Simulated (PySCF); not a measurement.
PySCF 2.14 output of a UHF calculation on a single atom or ion in aug-cc-pVTZ-DK3, with the spin-free X2C one-electron Hamiltonian (Gaussian nucleus):

```
SCF conv_tol = 1e-09
number electrons alpha = 43  beta = 41
cycle= 1 E= -22189.245601456  delta_E= -0.00417  |g|= 0.0218  |ddm|= 0.0877
cycle= 2 E= -22189.2461294463  delta_E= -0.000528  |g|= 0.00867  |ddm|= 0.0321
cycle= 3 E= -22189.2462381354  delta_E= -0.000109  |g|= 0.000977  |ddm|= 0.0271
cycle= 4 E= -22189.2462403226  delta_E= -2.19e-06  |g|= 0.000357  |ddm|= 0.00648
cycle= 5 E= -22189.2462405507  delta_E= -2.28e-07  |g|= 0.000138  |ddm|= 0.00205
cycle= 6 E= -22189.2462405989  delta_E= -4.82e-08  |g|= 2.64e-05  |ddm|= 0.00128
cycle= 7 E= -22189.2462406004  delta_E= -1.52e-09  |g|= 3.11e-06  |ddm|= 0.000237
cycle= 8 E= -22189.2462406004  delta_E= 1.09e-11  |g|= 5.58e-07  |ddm|= 1.99e-05
converged SCF energy = -22189.2462406004  <S^2> = 2.0113896  2S+1 = 3.0075835
```

The run itself started from symmetry-adapted Hartree-Fock orbitals and held the occupation by maximum overlap, so the iterations belong to that start.

Q: Which element, charge and spin multiplicity is this?

A: Po (polonium, neutral), multiplicity 3; the state was [Xe] 4f14 5d10 6s2 6p4, high-spin 3P determinant.

Spin-orbit coupling is strong in this species (close to jj coupling), so the high-spin LS determinant is a model state, not a physical level.
